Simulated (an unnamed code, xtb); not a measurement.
## Isomers of CH4F4GeSi in order of energy

4 gas-phase structures of CH4F4GeSi, from a drawn sample of its isomers (lower ones may exist). Each was relaxed with GFN2-xTB:

A. `[F][GeH2][SiH2]C(F)(F)F`, a singlet
B. `[F][Ge@@H]([SiH3])[C](F)(F)F`, a singlet
C. `F[SiH2][GeH2][C](F)(F)F`, a singlet
D. `F[Si@@H]([GeH3])C(F)(F)F`, a singlet

Q: Make a reasoned guess at their ranking by r2SCAN-D4/def2-SVP single-point energy.

A: Calculated order at r2SCAN-D4/def2-SVP: D (0.000), C (0.068), A (0.646), B (0.649) eV. Less than 1 kcal/mol parts A and B, so the order within that pair means little.

Energies above the lowest of each column, in eV; the last columns are at PBE-D3(BJ)/def2-SVP geometries:

| structure | GFN2-xTB | HF/STO-3G | r2SCAN-D4/def2-SVP | PBE-D3(BJ)/def2-SVP | CCSD(T)/def2-SVP + ΔMP2/def2-TZVPP |
| --- | --- | --- | --- | --- | --- |
| D | 0.487 | 0.000 | 0.000 | 0.000 | 0.000 |
| C | 0.000 | 0.171 | 0.068 | 0.107 | 0.061 |
| A | 0.731 | 0.621 | 0.646 | 0.630 | 0.740 |
| B | 0.414 | 0.782 | 0.649 | 0.600 | 0.761 |

CCSD(T)/def2-SVP + ΔMP2/def2-TZVPP puts D lowest; GFN2-xTB picks C. Flexible structures stand in one conformer each, not always the lowest. The ΔMP2 step shifts differences by up to 0.147 eV, which makes them less sure. ΔMP2 is the change of the MP2 energy from the smaller to the larger basis.

Over these structures GFN2-xTB departs from r2SCAN-D4/def2-SVP by 0.219 eV on average once a common shift is removed. The r2SCAN-D4/def2-SVP energy: about 1.5 s on a shared host (unnamed code).

Hardware for the timed run behind this: 2 threads of Intel Xeon 6975P-C (Granite Rapids). The machine was shared with other jobs.
